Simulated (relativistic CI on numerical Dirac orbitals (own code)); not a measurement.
**Cubic crystal-field splitting of Md²⁺ by operator equivalents**

Problem. Md²⁺ (5f13) sits in a cubic field with the Wybourne parameters B⁴₀ = -4360 and B⁶₀ = 740 cm⁻¹. Find the levels of its ground J multiplet, neglecting the mixing with the other J.

Working.
1. One f hole has the ground level ²F7/2 with g_J = 8/7 and the Stevens factors β = −2/1155 and γ = 4/27027.
2. Stevens form: B₄ = β B⁴₀/8 = 0.9437 and B₆ = γ B⁶₀/16 = 0.00685 cm⁻¹, in H = B₄(O₄⁰ + 5O₄⁴) + B₆(O₆⁰ − 21O₆⁴).
3. For J = 7/2 the eigenvalues are E(Γ6) = 840B₄ − 25200B₆ = 620.2, E(Γ7) = −1080B₄ − 15120B₆ = -1122.7 and E(Γ8) = 120B₄ + 20160B₆ = 251.2 cm⁻¹.
4. Order and energies above the lowest: Γ7 0.0, Γ8 1374.0, Γ6 1743.0 cm⁻¹. A Γ7 ground doublet has the isotropic |g| = 3.429.

Check. Diagonalising spin-orbit coupling (free-ion gap 15839 cm⁻¹, from a Dirac-Coulomb-Breit calculation) and field together in all 14 states gives Γ7 0.0, Γ8 1432.5, Γ6 1806.2 cm⁻¹, with |g| = 3.493. The other multiplet starts at 16258 cm⁻¹; the differences from the hand values come from J mixing and grow with the ratio of the field to that gap.
